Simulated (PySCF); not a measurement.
PySCF input (MN15/def2-TZVPD):

```python
from pyscf import gto, scf, dft

mol = gto.M(
    atom='''
    I    -0.00000000   -0.00000000   -0.03033808
    H     0.00000000    0.00000000    1.60791815
    ''',
    basis='def2-tzvpd',
    ecp='def2-tzvp',
    charge=1,
    spin=1,
    symmetry='C2v',
    verbose=4,
)

mf = dft.UKS(mol, xc='mn15').density_fit(auxbasis='def2-universal-jkfit')
mf.grids.level = 4
mf.conv_tol = 1e-9
mf.max_cycle = 100
mf.max_memory = 1500
mf.kernel()
if not mf.converged:
    mf = mf.newton()
    mf.kernel(mf.make_rdm1())
mf.analyze()
```

Output:

```
ECP def2-tzvp not found for  H
PySCF version 2.14.0

[INPUT] verbose = 4
[INPUT] num. atoms = 2
[INPUT] num. electrons = 25
[INPUT] charge = 1
[INPUT] spin (= nelec alpha-beta = 2S) = 1
[INPUT] symmetry C2v subgroup None
[INPUT] Mole.unit = angstrom
[INPUT] Symbol           X                Y                Z      unit          X                Y                Z       unit  Magmom
[INPUT]  1 I      0.000000000000   0.000000000000  -0.030338080000 AA    0.000000000000   0.000000000000  -0.057330662345 Bohr   0.0
[INPUT]  2 H      0.000000000000   0.000000000000   1.607918150000 AA    0.000000000000   0.000000000000   3.038524934217 Bohr   0.0

nuclear repulsion = 8.07531204871414
point group symmetry = Coov, use subgroup C2v
symmetry origin: [ 0.00000000e+00  0.00000000e+00 -3.14954355e-09]
symmetry axis x: [1. 0. 0.]
symmetry axis y: [0. 1. 0.]
symmetry axis z: [0. 0. 1.]
num. orbitals of irrep A1 = 30
num. orbitals of irrep A2 = 6
num. orbitals of irrep B1 = 16
num. orbitals of irrep B2 = 16
number of shells = 24
number of NR pGTOs = 115
number of NR cGTOs = 68
basis = def2-tzvpd
ecp = def2-tzvp

******** <class 'pyscf.df.df_jk.DFSymAdaptedUKS'> ********
method = DFSymAdaptedUKS
initial guess = minao
damping factor = 0
level_shift factor = 0
DIIS = <class 'pyscf.scf.diis.CDIIS'>
diis_start_cycle = 1
diis_space = 8
diis_damp = 0
SCF conv_tol = 1e-09
SCF conv_tol_grad = None
SCF max_cycles = 100
direct_scf = False
number electrons alpha = 13  beta = 12
XC library pyscf.dft.libxc version 7.1.2
    S. Lehtola, C. Steigemann, M. J. T. Oliveira, and M. A. L. Marques,  SoftwareX 7, 1–5 (2018)
XC functionals = mn15
    H. S. Yu, X. He, S. L. Li, and D. G. Truhlar,  Chem. Sci. 7, 5032–5051 (2016)
    H. S. Yu, X. He, S. L. Li, and D. G. Truhlar,  Chem. Sci. 7, 5032–5051 (2016)
radial grids:
    Treutler-Ahlrichs [JCP 102, 346 (1995); DOI:10.1063/1.469408] (M4) radial grids

becke partition: Becke, JCP 88, 2547 (1988); DOI:10.1063/1.454033
pruning grids: <function nwchem_prune>
grids dens level: 4
symmetrized grids: C2v
atomic radii adjust function: <function treutler_atomic_radii_adjust>
small_rho_cutoff = 0
Freeze 0 electrons in irreps []
    25 free electrons in irreps A1 A2 B1 B2
[...]
beta  HOMO (B1) = -0.595397259568506  LUMO (B2) = -0.450831458834063
  HOMO = -0.595397259569  LUMO = -0.450831458834  gap/eV = 3.93384
Extra cycle  E= -297.202369456773  delta_E= -7.96e-13  |g|= 2.13e-07  |ddm|= 1.08e-06
converged SCF energy = -297.202369456773  <S^2> = 0.7544178  2S+1 = 2.0044129
**** SCF Summaries ****
Total Energy =                        -297.202369456773283
Nuclear Repulsion Energy =               8.075312048714139
One-electron Energy =                 -525.210032593759593
Two-electron Energy =                  219.932351088272156
Two-electron Coulomb Energy =          241.420175020052767
DFT Exchange-Correlation Energy =      -21.487823931780607
HOMO-LUMO gap [eV] =                     3.933835809075334
Wave-function symmetry = B2
alpha occupancy for each irrep:     A1   A2   B1   B2
                                     6    1    3    3
beta  occupancy for each irrep:     A1   A2   B1   B2
                                     6    1    3    2
**** MO energy ****
alpha MO #1 (A1 #1), energy= -6.916905664285 occ= 1
alpha MO #2 (B2 #1), energy= -5.06143376563214 occ= 1
alpha MO #3 (A1 #2), energy= -5.05503579516322 occ= 1
alpha MO #4 (B1 #1), energy= -5.0402843056708 occ= 1
alpha MO #5 (A1 #3), energy= -2.2872920078851 occ= 1
alpha MO #6 (B2 #2), energy= -2.28602877912629 occ= 1
alpha MO #7 (A2 #1), energy= -2.27413507024672 occ= 1
alpha MO #8 (B1 #2), energy= -2.26782122302877 occ= 1
alpha MO #9 (A1 #4), energy= -2.26590338914293 occ= 1
alpha MO #10 (A1 #5), energy= -1.09269750873243 occ= 1
alpha MO #11 (A1 #6), energy= -0.731139119440387 occ= 1
alpha MO #12 (B2 #3), energy= -0.655391425747529 occ= 1
alpha MO #13 (B1 #3), energy= -0.609830250832093 occ= 1
alpha MO #14 (A1 #7), energy= -0.272311127001214 occ= 0
alpha MO #15 (A1 #8), energy= -0.135941602179361 occ= 0
alpha MO #16 (B2 #4), energy= -0.113898497131985 occ= 0
alpha MO #17 (B1 #4), energy= -0.0973028091956909 occ= 0
alpha MO #18 (A2 #2), energy= -0.0896689259176644 occ= 0
alpha MO #19 (A1 #9), energy= -0.087918640914911 occ= 0
alpha MO #20 (A1 #10), energy= -0.0818132456609103 occ= 0
alpha MO #21 (B2 #5), energy= -0.0784899775066981 occ= 0
alpha MO #22 (B1 #5), energy= -0.0716375375302887 occ= 0
alpha MO #23 (A1 #11), energy= 0.0216603754922113 occ= 0
alpha MO #24 (A1 #12), energy= 0.0440351126258562 occ= 0
alpha MO #25 (B2 #6), energy= 0.0677639736348974 occ= 0
alpha MO #26 (B1 #6), energy= 0.0801060495207047 occ= 0
alpha MO #27 (B2 #7), energy= 0.0970453430184559 occ= 0
alpha MO #28 (B1 #7), energy= 0.106521136987134 occ= 0
alpha MO #29 (A1 #13), energy= 0.133181960055224 occ= 0
alpha MO #30 (B2 #8), energy= 0.151948287841094 occ= 0
alpha MO #31 (A1 #14), energy= 0.154933864845265 occ= 0
alpha MO #32 (A2 #3), energy= 0.158801478508018 occ= 0
alpha MO #33 (B1 #8), energy= 0.169484397461853 occ= 0
alpha MO #34 (A1 #15), energy= 0.182610111933025 occ= 0
alpha MO #35 (A1 #16), energy= 0.313317734144714 occ= 0
alpha MO #36 (A1 #17), energy= 0.500482725887492 occ= 0
alpha MO #37 (B2 #9), energy= 0.523402527760532 occ= 0
alpha MO #38 (A1 #18), energy= 0.527983289645908 occ= 0
alpha MO #39 (B1 #9), energy= 0.528435710404421 occ= 0
alpha MO #40 (A2 #4), energy= 0.530010885985008 occ= 0
alpha MO #41 (B2 #10), energy= 0.546390594406686 occ= 0
alpha MO #42 (B1 #10), energy= 0.573961300766324 occ= 0
alpha MO #43 (A1 #19), energy= 0.684504772408747 occ= 0
alpha MO #44 (B2 #11), energy= 0.892843039615244 occ= 0
alpha MO #45 (B1 #11), energy= 0.934612098995203 occ= 0
alpha MO #46 (A1 #20), energy= 1.00639180615937 occ= 0
alpha MO #47 (B2 #12), energy= 1.14175406554523 occ= 0
alpha MO #48 (A1 #21), energy= 1.14354467944362 occ= 0
alpha MO #49 (A2 #5), energy= 1.15321626446661 occ= 0
alpha MO #50 (A1 #22), energy= 1.17108271055427 occ= 0
alpha MO #51 (B1 #12), energy= 1.17307290438776 occ= 0
alpha MO #52 (B2 #13), energy= 1.41996429573334 occ= 0
alpha MO #53 (B1 #13), energy= 1.42988896779698 occ= 0
alpha MO #54 (A1 #23), energy= 1.91173704645413 occ= 0
alpha MO #55 (A1 #24), energy= 2.32625810631022 occ= 0
alpha MO #56 (A1 #25), energy= 2.63957666840196 occ= 0
alpha MO #57 (A2 #6), energy= 2.64012691952883 occ= 0
alpha MO #58 (B2 #14), energy= 2.6410097985804 occ= 0
alpha MO #59 (B1 #14), energy= 2.64120732152191 occ= 0
alpha MO #60 (B2 #15), energy= 2.69741984842456 occ= 0
alpha MO #61 (B1 #15), energy= 2.71936953255742 occ= 0
alpha MO #62 (A1 #26), energy= 2.9346246461304 occ= 0
alpha MO #63 (A1 #27), energy= 3.87883171142948 occ= 0
alpha MO #64 (B2 #16), energy= 33.3980592629309 occ= 0
alpha MO #65 (B1 #16), energy= 33.4181453539502 occ= 0
alpha MO #66 (A1 #28), energy= 33.4903100010788 occ= 0
alpha MO #67 (A1 #29), energy= 41.4499132276633 occ= 0
alpha MO #68 (A1 #30), energy= 117.986374524286 occ= 0
beta  MO #1 (A1 #1), energy= -6.917619945876 occ= 1
beta  MO #2 (B2 #1), energy= -5.05892114357253 occ= 1
beta  MO #3 (A1 #2), energy= -5.05392661713701 occ= 1
beta  MO #4 (B1 #1), energy= -5.03931583367932 occ= 1
beta  MO #5 (A1 #3), energy= -2.28202737792692 occ= 1
beta  MO #6 (B2 #2), energy= -2.28109851624612 occ= 1
beta  MO #7 (A2 #1), energy= -2.26966192777674 occ= 1
beta  MO #8 (B1 #2), energy= -2.26713189599162 occ= 1
beta  MO #9 (A1 #4), energy= -2.26428041843781 occ= 1
beta  MO #10 (A1 #5), energy= -1.05011650204611 occ= 1
beta  MO #11 (A1 #6), energy= -0.720688854773436 occ= 1
beta  MO #12 (B1 #3), energy= -0.595397259568506 occ= 1
beta  MO #13 (B2 #3), energy= -0.450831458834063 occ= 0
beta  MO #14 (A1 #7), energy= -0.265417348940426 occ= 0
beta  MO #15 (A1 #8), energy= -0.118828496199771 occ= 0
beta  MO #16 (B1 #4), energy= -0.0959051922221974 occ= 0
beta  MO #17 (B2 #4), energy= -0.0852813453674122 occ= 0
beta  MO #18 (A1 #9), energy= -0.0805763040980993 occ= 0
beta  MO #19 (B1 #5), energy= -0.0708850008959585 occ= 0
beta  MO #20 (B2 #5), energy= -0.0701197874844119 occ= 0
beta  MO #21 (A2 #2), energy= -0.0648828368134486 occ= 0
beta  MO #22 (A1 #10), energy= -0.051531851398078 occ= 0
beta  MO #23 (A1 #11), energy= 0.026662541520011 occ= 0
beta  MO #24 (A1 #12), energy= 0.0469233833376501 occ= 0
beta  MO #25 (B1 #6), energy= 0.0813888256397792 occ= 0
beta  MO #26 (B2 #6), energy= 0.0892703659533671 occ= 0
beta  MO #27 (B1 #7), energy= 0.10779420206368 occ= 0
beta  MO #28 (B2 #7), energy= 0.122158404891753 occ= 0
beta  MO #29 (A1 #13), energy= 0.14122094806829 occ= 0
beta  MO #30 (B1 #8), energy= 0.173036543383634 occ= 0
beta  MO #31 (B2 #8), energy= 0.176228606897002 occ= 0
beta  MO #32 (A2 #3), energy= 0.180371107244244 occ= 0
beta  MO #33 (A1 #14), energy= 0.18286631229053 occ= 0
beta  MO #34 (A1 #15), energy= 0.188297053920707 occ= 0
```
